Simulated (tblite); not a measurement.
Species: C₇H₁₅OP.
Bonds: C1–C2, C2–P3, P3–O4 (double), P3–C5, C5–C6, P3–C7, C7–C8, C8–C9, C7–C9. Hydrogens: H10, H11, H12 on C1; H13, H14 on C2; H15, H16 on C5; H17, H18, H19 on C6; H20 on C7; H21, H22 on C8; H23, H24 on C9.

Computed with GFN2-xTB (tblite), gas phase: L-BFGS steps from a force-field or distance-geometry start until the largest atomic force falls under 0.01 eV/Å.

Step 5: E = -796.1127 eV
```
atom  x, y, z in Å  |  force x, y, z in eV/Å
C1     -1.3620   -1.3767    1.5014    0.012   0.014  -0.127
C2     -0.9736   -1.4577    0.0322    0.086   0.016  -0.077
P3      0.0548   -0.0622   -0.6287   -0.106  -0.023   0.024
O4      0.4021   -0.2176   -2.0478   -0.198  -0.011   0.058
C5     -0.8797    1.4916   -0.2380    0.088  -0.033   0.015
C6     -2.1726    1.6083   -1.0328    0.056  -0.013   0.022
C7      1.5385    0.0126    0.4310   -0.159  -0.008   0.021
C8      2.6816   -0.8745    0.0281   -0.043  -0.028   0.037
C9      2.7705    0.5928   -0.1961    0.023   0.050   0.036
H10    -1.9249   -2.2675    1.7753   -0.005   0.022   0.038
H11    -0.4768   -1.3241    2.1287   -0.003   0.006   0.034
H12    -1.9834   -0.5049    1.6958    0.023  -0.036   0.004
H13    -0.3802   -2.3602   -0.1552   -0.037   0.050  -0.031
H14    -1.8659   -1.5178   -0.6017    0.117   0.023  -0.002
H15    -0.2025    2.3070   -0.5103   -0.007   0.003   0.031
H16    -1.0827    1.5540    0.8341    0.084  -0.017  -0.079
H17    -2.6392    2.5707   -0.8301   -0.046   0.001  -0.040
H18    -1.9719    1.5366   -2.0994    0.049  -0.036   0.007
H19    -2.8745    0.8215   -0.7635    0.016  -0.008   0.014
H20     1.3747    0.1885    1.4877    0.034  -0.004  -0.066
H21     2.5610   -1.5030   -0.8429   -0.085   0.030   0.025
H22     3.2662   -1.3173    0.8176    0.090  -0.066   0.038
H23     3.4178    1.1762    0.4376    0.103   0.069   0.020
H24     2.7113    0.9434   -1.2154   -0.092  -0.002  -0.004
```

Step 6: E = -796.1185 eV
```
atom  x, y, z in Å  |  force x, y, z in eV/Å
C1     -1.3615   -1.3762    1.4985    0.021  -0.003  -0.050
C2     -0.9693   -1.4571    0.0287    0.016  -0.004   0.021
P3      0.0538   -0.0635   -0.6339   -0.078   0.025   0.152
O4      0.3867   -0.2199   -2.0555   -0.122  -0.008   0.052
C5     -0.8750    1.4907   -0.2376    0.000   0.020  -0.010
C6     -2.1705    1.6075   -1.0310    0.035  -0.003  -0.003
C7      1.5357    0.0130    0.4349   -0.031  -0.013  -0.043
C8      2.6812   -0.8746    0.0313   -0.070   0.003   0.046
C9      2.7708    0.5930   -0.1935   -0.034   0.033   0.050
H10    -1.9255   -2.2669    1.7786    0.028   0.062  -0.018
H11    -0.4773   -1.3242    2.1304   -0.033   0.010  -0.011
H12    -1.9841   -0.5045    1.6973    0.054  -0.064  -0.035
H13    -0.3794   -2.3607   -0.1596   -0.014   0.038  -0.021
H14    -1.8606   -1.5163   -0.6042    0.072   0.019  -0.030
H15    -0.2001    2.3091   -0.5091   -0.013  -0.024   0.027
H16    -1.0794    1.5540    0.8335    0.096  -0.030  -0.060
H17    -2.6427    2.5699   -0.8338    0.002  -0.029  -0.023
H18    -1.9687    1.5348   -2.0976    0.044  -0.040   0.010
H19    -2.8749    0.8211   -0.7632    0.054   0.005   0.018
H20     1.3768    0.1898    1.4938    0.002  -0.013  -0.133
H21     2.5554   -1.5002   -0.8414   -0.069   0.022   0.034
H22     3.2697   -1.3206    0.8182    0.049  -0.038   0.006
H23     3.4215    1.1789    0.4364    0.066   0.039   0.008
H24     2.7058    0.9429   -1.2135   -0.075  -0.007   0.012
```

Step 7: E = -796.1218 eV
```
atom  x, y, z in Å  |  force x, y, z in eV/Å
C1     -1.3607   -1.3761    1.4959    0.024  -0.017   0.017
C2     -0.9665   -1.4566    0.0271   -0.030  -0.014   0.070
P3      0.0517   -0.0639   -0.6346   -0.031   0.044   0.154
O4      0.3756   -0.2213   -2.0578   -0.081  -0.006   0.043
C5     -0.8723    1.4903   -0.2377   -0.048   0.047  -0.020
C6     -2.1687    1.6071   -1.0300    0.012   0.001  -0.019
C7      1.5339    0.0129    0.4358    0.010   0.003  -0.032
C8      2.6796   -0.8742    0.0341   -0.029  -0.036   0.039
C9      2.7701    0.5934   -0.1911   -0.023   0.063   0.021
H10    -1.9254   -2.2656    1.7802    0.035   0.057  -0.046
H11    -0.4782   -1.3241    2.1311   -0.031   0.010  -0.031
H12    -1.9836   -0.5054    1.6974    0.052  -0.049  -0.054
H13    -0.3793   -2.3603   -0.1625    0.016   0.016  -0.019
H14    -1.8562   -1.5151   -0.6061    0.031   0.017  -0.052
H15    -0.1990    2.3099   -0.5080    0.000  -0.023   0.014
H16    -1.0758    1.5535    0.8321    0.084  -0.028  -0.011
H17    -2.6446    2.5690   -0.8363    0.029  -0.039  -0.014
H18    -1.9660    1.5330   -2.0965    0.042  -0.041   0.008
H19    -2.8741    0.8209   -0.7626    0.068   0.004   0.020
H20     1.3779    0.1902    1.4948   -0.024  -0.013  -0.129
H21     2.5510   -1.4984   -0.8399   -0.054   0.023   0.046
H22     3.2726   -1.3231    0.8186   -0.003  -0.003  -0.032
H23     3.4250    1.1813    0.4359    0.011   0.000  -0.019
H24     2.7013    0.9425   -1.2123   -0.058  -0.017   0.043
```

Step 8: E = -796.1248 eV
```
atom  x, y, z in Å  |  force x, y, z in eV/Å
C1     -1.3594   -1.3763    1.4936    0.015  -0.021   0.063
C2     -0.9645   -1.4564    0.0267   -0.050  -0.019   0.074
P3      0.0490   -0.0636   -0.6330    0.005   0.040   0.087
O4      0.3635   -0.2226   -2.0582   -0.042  -0.003   0.045
C5     -0.8706    1.4907   -0.2381   -0.061   0.053  -0.010
C6     -2.1668    1.6066   -1.0295   -0.006   0.001  -0.029
C7      1.5320    0.0129    0.4360    0.067   0.016  -0.034
C8      2.6776   -0.8746    0.0374   -0.003   0.007   0.006
C9      2.7691    0.5951   -0.1884   -0.026   0.009   0.006
H10    -1.9247   -2.2633    1.7807    0.019   0.016  -0.052
H11    -0.4795   -1.3237    2.1312    0.000   0.010  -0.028
H12    -1.9820   -0.5071    1.6964    0.030  -0.008  -0.060
H13    -0.3788   -2.3596   -0.1655    0.041  -0.002  -0.013
H14    -1.8515   -1.5136   -0.6088   -0.007   0.016  -0.059
H15    -0.1979    2.3102   -0.5066    0.019  -0.008  -0.005
H16    -1.0707    1.5524    0.8307    0.056  -0.017   0.046
H17    -2.6458    2.5675   -0.8389    0.042  -0.029  -0.007
H18    -1.9626    1.5304   -2.0953    0.038  -0.040  -0.003
H19    -2.8719    0.8207   -0.7617    0.066  -0.008   0.023
H20     1.3785    0.1904    1.4932   -0.053  -0.001  -0.060
H21     2.5458   -1.4962   -0.8377   -0.039   0.010   0.036
H22     3.2752   -1.3256    0.8184   -0.040   0.017  -0.042
H23     3.4284    1.1836    0.4352   -0.032  -0.024  -0.030
H24     2.6959    0.9418   -1.2103   -0.037  -0.013   0.044
```

Problem. Estimate the geometry and energy of step 9. (The exact step hangs on the optimiser's Hessian estimate; all steps are aligned on step 8, rigid shifts and turns removed.)

Solution. E = -796.1266 eV, largest force 0.076 eV/Å
```
atom  x, y, z in Å  |  force x, y, z in eV/Å
C1     -1.3585   -1.3768    1.4932    0.004  -0.017   0.060
C2     -0.9641   -1.4567    0.0277   -0.036  -0.014   0.037
P3      0.0472   -0.0627   -0.6303    0.010   0.019   0.022
O4      0.3556   -0.2233   -2.0568   -0.019  -0.001   0.040
C5     -0.8706    1.4919   -0.2384   -0.033   0.038   0.014
C6     -2.1656    1.6063   -1.0298   -0.005  -0.004  -0.023
C7      1.5319    0.0131    0.4354    0.038   0.025  -0.005
C8      2.6762   -0.8744    0.0392    0.024   0.007  -0.020
C9      2.7680    0.5960   -0.1867    0.000  -0.003  -0.020
H10    -1.9239   -2.2618    1.7801   -0.004  -0.029  -0.036
H11    -0.4801   -1.3233    2.1309    0.032   0.007  -0.011
H12    -1.9805   -0.5083    1.6946    0.005   0.028  -0.051
H13    -0.3780   -2.3589   -0.1673    0.044  -0.003  -0.005
H14    -1.8487   -1.5124   -0.6114   -0.017   0.014  -0.044
H15    -0.1970    2.3102   -0.5059    0.028   0.006  -0.016
H16    -1.0665    1.5514    0.8305    0.028  -0.001   0.071
H17    -2.6458    2.5661   -0.8405    0.035  -0.008  -0.008
H18    -1.9599    1.5281   -2.0948    0.035  -0.038  -0.015
H19    -2.8693    0.8204   -0.7606    0.049  -0.023   0.022
H20     1.3777    0.1905    1.4907   -0.064   0.009   0.002
H21     2.5419   -1.4948   -0.8357   -0.030  -0.002   0.018
H22     3.2762   -1.3268    0.8178   -0.053   0.025  -0.035
H23     3.4301    1.1846    0.4343   -0.049  -0.030  -0.027
H24     2.6920    0.9412   -1.2085   -0.024  -0.006   0.028
```

The energy changes by -0.0018 eV. The first-order estimate −F·Δx gives -0.0026 eV and the mean of the old and new forces, exact on a quadratic surface, -0.0018 eV. The step makes an angle of 55° with the force vector and moves no atom by more than 0.008 Å.

The cost below is that of the whole relaxation. On Arm Neoverse V2, one thread, no GPU, shared host with 96 logical CPUs at a one-minute load of 26, this took 0.36 s of wall time.
